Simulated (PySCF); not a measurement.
Isomers of C6H12O.

All values: PBE0/pcSseg-2 (PySCF) at PBE0-D3(BJ)/def2-TZVP geometries, gas phase, one conformer each.

(1) Rank by HOMO energy, highest first.
A. `[OH:1][CH:2]1[CH2:3][CH2:4][CH2:5][CH2:6][CH2:7]1` with H–O1–C2–C3 -65°, O1–C2–C3–C4 -179°, C2–C3–C4–C5 -55°, C3–C4–C5–C6 55°, C4–C5–C6–C7 -55°
B. `[CH2:1]=[CH:2][O:3][CH2:4][CH2:5][CH2:6][CH3:7]` with C1–C2–O3–C4 0°, C2–O3–C4–C5 180°, O3–C4–C5–C6 179°, C4–C5–C6–C7 180° (butyl vinyl ether)
C. `[CH3:1][CH2:2][CH2:3][CH2:4][CH2:5][CH:6]=[O:7]` with C1–C2–C3–C4 179°, C2–C3–C4–C5 180°, C3–C4–C5–C6 -178°, C4–C5–C6–O7 1°
D. `[OH:1][CH2:2][CH:3]1[CH2:4][CH2:5][CH2:6][CH2:7]1` with H–O1–C2–C3 -61°, O1–C2–C3–C4 -59°, C2–C3–C4–C5 -157°, C3–C4–C5–C6 42°, C4–C5–C6–C7 -35°, C5–C6–C7–C3 14°
E. `[CH3:1][C:2](=[O:3])[CH2:4][CH:5]([CH3:6])[CH3:7]` with C1–C2–C4–C5 -165°, C2–C4–C5–C6 69°

(2) Rank by the lowest IAO charge on any atom, lowest value first.
A. `[CH3:1][C:2](=[O:3])[CH2:4][CH:5]([CH3:6])[CH3:7]` with C1–C2–C4–C5 -165°, C2–C4–C5–C6 69° (4-methyl-2-pentanone)
B. `[CH2:1]=[CH:2][O:3][CH2:4][CH2:5][CH2:6][CH3:7]` with C1–C2–O3–C4 0°, C2–O3–C4–C5 180°, O3–C4–C5–C6 179°, C4–C5–C6–C7 180°
C. `[CH3:1][CH2:2][CH2:3][CH2:4][CH2:5][CH:6]=[O:7]` with C1–C2–C3–C4 179°, C2–C3–C4–C5 180°, C3–C4–C5–C6 -178°, C4–C5–C6–O7 1°
D. `[OH:1][CH:2]1[CH2:3][CH2:4][CH2:5][CH2:6][CH2:7]1` with H–O1–C2–C3 -65°, O1–C2–C3–C4 -179°, C2–C3–C4–C5 -55°, C3–C4–C5–C6 55°, C4–C5–C6–C7 -55°

(3) Rank by the highest IAO charge on any atom, highest value first.
A. `[OH:1][CH:2]1[CH2:3][CH2:4][CH2:5][CH2:6][CH2:7]1` with H–O1–C2–C3 -65°, O1–C2–C3–C4 -179°, C2–C3–C4–C5 -55°, C3–C4–C5–C6 55°, C4–C5–C6–C7 -55°
B. `[CH3:1][C:2](=[O:3])[CH2:4][CH:5]([CH3:6])[CH3:7]` with C1–C2–C4–C5 -165°, C2–C4–C5–C6 69° (4-methyl-2-pentanone)
C. `[CH3:1][CH2:2][CH2:3][CH2:4][CH2:5][CH:6]=[O:7]` with C1–C2–C3–C4 179°, C2–C3–C4–C5 180°, C3–C4–C5–C6 -178°, C4–C5–C6–O7 1° (hexanal)
D. `[CH2:1]=[CH:2][O:3][CH2:4][CH2:5][CH2:6][CH3:7]` with C1–C2–O3–C4 0°, C2–O3–C4–C5 180°, O3–C4–C5–C6 179°, C4–C5–C6–C7 180°

Answers

(1) B (-6.68 eV), E (-7.18 eV), C (-7.39 eV), A (-7.56 eV), D (-7.72 eV).

(2) D (-0.571 e), A (-0.490 e), B (-0.448 e), C (-0.427 e).

(3) B (+0.406 e), A (+0.351 e), C (+0.275 e), D (+0.165 e).

All values together:

| SMILES | μ (D) | HOMO (eV) | LUMO (eV) | lowest IAO charge (e) | highest IAO charge (e) | lowest Hirshfeld charge (e) | highest Hirshfeld charge (e) |
| --- | --- | --- | --- | --- | --- | --- | --- |
| OC1CCCCC1 | 1.81 | -7.56 | 0.63 | -0.571 (O) | +0.351 (H) | -0.231 (O) | +0.154 (H) |
| OCC1CCCC1 | 1.70 | -7.72 | 0.44 | -0.570 (O) | +0.356 (H) | -0.230 (O) | +0.159 (H) |
| CC(=O)CC(C)C | 2.70 | -7.18 | -0.37 | -0.490 (C) | +0.406 (C) | -0.230 (O) | +0.171 (C) |
| CCCCCC=O | 2.70 | -7.39 | -0.59 | -0.427 (C) | +0.275 (C) | -0.225 (O) | +0.131 (C) |
| C=COCCCC | 1.11 | -6.68 | 0.62 | -0.448 (C) | +0.165 (H) | -0.163 (C) | +0.056 (H) |

Conformers: `[OH:1][CH:2]1[CH2:3][CH2:4][CH2:5][CH2:6][CH2:7]1` with H–O1–C2–C3 -65°, O1–C2–C3–C4 -179°, C2–C3–C4–C5 -55°, C3–C4–C5–C6 55°, C4–C5–C6–C7 -55°; `[OH:1][CH2:2][CH:3]1[CH2:4][CH2:5][CH2:6][CH2:7]1` with H–O1–C2–C3 -61°, O1–C2–C3–C4 -59°, C2–C3–C4–C5 -157°, C3–C4–C5–C6 42°, C4–C5–C6–C7 -35°, C5–C6–C7–C3 14°; `[CH3:1][C:2](=[O:3])[CH2:4][CH:5]([CH3:6])[CH3:7]` with C1–C2–C4–C5 -165°, C2–C4–C5–C6 69°; `[CH3:1][CH2:2][CH2:3][CH2:4][CH2:5][CH:6]=[O:7]` with C1–C2–C3–C4 179°, C2–C3–C4–C5 180°, C3–C4–C5–C6 -178°, C4–C5–C6–O7 1°; `[CH2:1]=[CH:2][O:3][CH2:4][CH2:5][CH2:6][CH3:7]` with C1–C2–O3–C4 0°, C2–O3–C4–C5 180°, O3–C4–C5–C6 179°, C4–C5–C6–C7 180°.

Time and hardware: 5 timed runs behind this (PBE0/pcSseg-2 NMR shielding; inputs of 19 atoms) needed 3.2 to 3.9 min of wall time each (median 3.6 min), on 2 threads of Intel Xeon at 2.5 GHz. The hosts were shared, so the times are rough.
